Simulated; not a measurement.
Reactions of `F[Si](F)(F)S[Si](F)(F)F`.

Program: an electronic-structure code. Geometries: PBE0-D4/def2-TZVP. ΔE: electronic, gas phase. CCSD(T)/CBS is the MP2 limit (def2-TZVPP, def2-QZVPP) plus CCSD(T) − MP2 in def2-TZVPP, frozen cores. This one scheme is used for every species. For Se outer-core shells are correlated without core-valence functions, which leaves a few kJ/mol of doubt a bond. Scalar relativity is left out up to krypton. Each species was taken in one conformer, which may not be the lowest.

Task: Order these by ΔE at CCSD(T)/CBS, lowest first. (An estimate is asked.)
A. `F[Si](F)(F)S[Si](F)(F)F` + `C[SeH]` → `F[Si](F)(F)[SeH]` + `CS[Si](F)(F)F`
B. `F[Si](F)(F)S[Si](F)(F)F` + `CC(C)(C)N` → `CC(C)(C)N[Si](F)(F)F` + `F[Si](F)(F)S`
C. `F[Si](F)(F)S[Si](F)(F)F` + `O[SiH](O)O` → `O[SiH](O)O[Si](F)(F)F` + `F[Si](F)(F)S`
D. `F[Si](F)(F)S[Si](F)(F)F` + `N=C=O` → `O=C=N[Si](F)(F)F` + `F[Si](F)(F)S`
E. `F[Si](F)(F)S[Si](F)(F)F` + `C[SiH](F)F` → `F[SiH](F)[Si](F)(F)F` + `CS[Si](F)(F)F`

Result: C (-84.3 kJ/mol), D (-48.0 kJ/mol), B (-27.2 kJ/mol), A (-0.5 kJ/mol), E (+151.6 kJ/mol).

Largest T1 diagnostic: 0.018, for `N=C=O`.

Wall-clock times of runs on species here: PBE0-D4/def2-TZVP vibrational analysis (12 runs), 16 s to 5.1 min each. They ran on 2 to 4 threads of various AMD EPYC and Arm Neoverse processors (where recorded), plus one NVIDIA H100 GPU for 2 of the runs. Some shared hosts and GPUs; development build.
